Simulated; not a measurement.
Born–Oppenheimer molecular dynamics of C2H9AlO (13 atoms, charge 0, multiplicity 1). It starts from a rough guess of a transition structure, not a stationary point.

The calculation used an electronic-structure code, UKS PBE-D4/6-31G.

```yaml
ensemble: NVE (velocity Verlet)
time_step: 0.5 fs
steps_asked: 150
starting_velocities_drawn_for: 300 K
seed: 277429
```

Frames 0.5 fs apart, positions in Å.

Velocities at 50.0 fs (Å/ps):

```
Al -9.55 0.92 5.79
C 24.92 -18.38 19.62
H 13.78 18.48 -8.43
H 6.28 3.38 -20.02
H 18.13 -48.90 -2.37
O -3.22 6.18 -17.06
C -0.72 8.66 -4.38
H -18.85 -8.25 37.68
H 4.55 -19.99 -4.75
H -1.65 0.41 -14.77
H -3.85 20.56 -27.70
H -4.92 6.55 -18.91
H 5.13 20.77 -6.68
```

```xyz
13
Properties=species:S:1:pos:R:3 time_fs=50.0 energy_less_start_eV=-1.366 T=1261
Al -1.260 -0.102 0.657
C 1.170 -1.477 1.391
H -2.033 -1.523 0.423
H -1.388 0.992 1.988
H 1.271 -1.370 0.331
O -0.453 0.514 -0.681
C 0.011 1.380 -1.648
H 2.206 -1.328 1.794
H 0.779 -2.414 1.827
H 0.541 -0.681 1.891
H 0.097 0.814 -2.608
H 0.990 1.778 -1.294
H -0.760 2.168 -1.729
13
Properties=species:S:1:pos:R:3 time_fs=50.5 energy_less_start_eV=-1.427 T=1303
Al -1.265 -0.102 0.660
C 1.183 -1.486 1.401
H -2.026 -1.514 0.419
H -1.385 0.992 1.977
H 1.279 -1.395 0.328
O -0.454 0.517 -0.689
C 0.011 1.384 -1.650
H 2.196 -1.332 1.812
H 0.781 -2.425 1.824
H 0.541 -0.681 1.883
H 0.095 0.825 -2.622
H 0.988 1.782 -1.305
H -0.757 2.179 -1.733
13
Properties=species:S:1:pos:R:3 time_fs=51.0 energy_less_start_eV=-1.471 T=1334
Al -1.270 -0.102 0.663
C 1.195 -1.495 1.411
H -2.019 -1.504 0.416
H -1.382 0.991 1.965
H 1.287 -1.420 0.325
O -0.456 0.520 -0.698
C 0.011 1.389 -1.652
H 2.186 -1.336 1.832
H 0.784 -2.435 1.819
H 0.542 -0.681 1.874
H 0.094 0.837 -2.635
H 0.985 1.786 -1.316
H -0.753 2.191 -1.739
13
Properties=species:S:1:pos:R:3 time_fs=51.5 energy_less_start_eV=-1.495 T=1351
Al -1.275 -0.101 0.666
C 1.207 -1.504 1.422
H -2.012 -1.494 0.413
H -1.379 0.988 1.952
H 1.293 -1.446 0.321
O -0.458 0.523 -0.706
C 0.010 1.393 -1.655
H 2.177 -1.340 1.851
H 0.787 -2.446 1.813
H 0.545 -0.683 1.864
H 0.093 0.851 -2.647
H 0.983 1.791 -1.329
H -0.747 2.204 -1.745
13
Properties=species:S:1:pos:R:3 time_fs=52.0 energy_less_start_eV=-1.501 T=1355
Al -1.279 -0.100 0.669
C 1.220 -1.513 1.433
H -2.005 -1.485 0.411
H -1.376 0.984 1.938
H 1.299 -1.472 0.317
O -0.460 0.525 -0.714
C 0.010 1.398 -1.658
H 2.170 -1.343 1.872
H 0.791 -2.457 1.806
H 0.549 -0.686 1.853
H 0.093 0.867 -2.658
H 0.981 1.797 -1.342
H -0.741 2.217 -1.752
13
Properties=species:S:1:pos:R:3 time_fs=52.5 energy_less_start_eV=-1.497 T=1353
Al -1.284 -0.100 0.672
C 1.231 -1.522 1.443
H -1.998 -1.477 0.409
H -1.374 0.979 1.923
H 1.304 -1.498 0.315
O -0.462 0.527 -0.722
C 0.009 1.402 -1.661
H 2.166 -1.346 1.895
H 0.795 -2.468 1.798
H 0.555 -0.690 1.840
H 0.093 0.884 -2.667
H 0.980 1.803 -1.357
H -0.732 2.231 -1.760
13
Properties=species:S:1:pos:R:3 time_fs=53.0 energy_less_start_eV=-1.489 T=1348
Al -1.289 -0.099 0.675
C 1.242 -1.530 1.454
H -1.992 -1.470 0.408
H -1.371 0.972 1.908
H 1.308 -1.524 0.316
O -0.464 0.529 -0.729
C 0.009 1.407 -1.664
H 2.166 -1.349 1.918
H 0.799 -2.480 1.789
H 0.562 -0.695 1.827
H 0.094 0.902 -2.676
H 0.980 1.811 -1.371
H -0.723 2.245 -1.770
13
Properties=species:S:1:pos:R:3 time_fs=53.5 energy_less_start_eV=-1.482 T=1343
Al -1.294 -0.098 0.678
C 1.253 -1.539 1.464
H -1.987 -1.464 0.407
H -1.369 0.964 1.893
H 1.313 -1.550 0.320
O -0.466 0.531 -0.737
C 0.008 1.412 -1.668
H 2.171 -1.351 1.944
H 0.803 -2.491 1.781
H 0.571 -0.702 1.813
H 0.095 0.921 -2.683
H 0.981 1.819 -1.386
H -0.713 2.260 -1.779
13
Properties=species:S:1:pos:R:3 time_fs=54.0 energy_less_start_eV=-1.475 T=1337
Al -1.298 -0.097 0.681
C 1.264 -1.548 1.474
H -1.983 -1.459 0.406
H -1.368 0.956 1.879
H 1.318 -1.575 0.327
O -0.468 0.532 -0.744
C 0.007 1.417 -1.672
H 2.179 -1.352 1.970
H 0.808 -2.503 1.773
H 0.581 -0.710 1.799
H 0.096 0.942 -2.688
H 0.984 1.827 -1.401
H -0.702 2.274 -1.789
13
Properties=species:S:1:pos:R:3 time_fs=54.5 energy_less_start_eV=-1.462 T=1328
Al -1.303 -0.096 0.684
C 1.274 -1.556 1.483
H -1.979 -1.456 0.406
H -1.366 0.949 1.865
H 1.324 -1.600 0.337
O -0.471 0.533 -0.750
C 0.006 1.422 -1.676
H 2.191 -1.354 1.998
H 0.813 -2.515 1.765
H 0.591 -0.718 1.784
H 0.097 0.962 -2.693
H 0.987 1.837 -1.415
H -0.690 2.289 -1.799
13
Properties=species:S:1:pos:R:3 time_fs=55.0 energy_less_start_eV=-1.438 T=1311
Al -1.308 -0.094 0.687
C 1.283 -1.565 1.492
H -1.976 -1.456 0.406
H -1.365 0.941 1.853
H 1.331 -1.623 0.351
O -0.474 0.534 -0.757
C 0.006 1.428 -1.681
H 2.206 -1.355 2.026
H 0.818 -2.526 1.759
H 0.602 -0.728 1.769
H 0.098 0.983 -2.697
H 0.992 1.846 -1.429
H -0.678 2.303 -1.809
13
Properties=species:S:1:pos:R:3 time_fs=55.5 energy_less_start_eV=-1.401 T=1285
Al -1.312 -0.093 0.689
C 1.293 -1.574 1.501
H -1.975 -1.457 0.407
H -1.364 0.934 1.843
H 1.339 -1.645 0.368
O -0.476 0.534 -0.763
C 0.005 1.433 -1.686
H 2.221 -1.358 2.053
H 0.824 -2.538 1.753
H 0.612 -0.738 1.755
H 0.099 1.003 -2.700
H 0.998 1.855 -1.443
H -0.665 2.317 -1.819
```

Of the whole run (75 fs, mean temperature of the second half 1132 K): The conserved energy stayed within 0.14 meV per atom of its start (net change 0.097 meV per atom), so the integration is sound. The system heated up, since it started high on the potential surface and ran downhill. A run of 0.075 ps of so small a system gives no equilibrium averages. The orbitals stay closed-shell, which can raise the energy where a bond breaks towards radicals; this wasn't checked here. Limits of this set-up: no polarisation functions.

The run took 7.7 min on 1 CPU thread of a shared host.
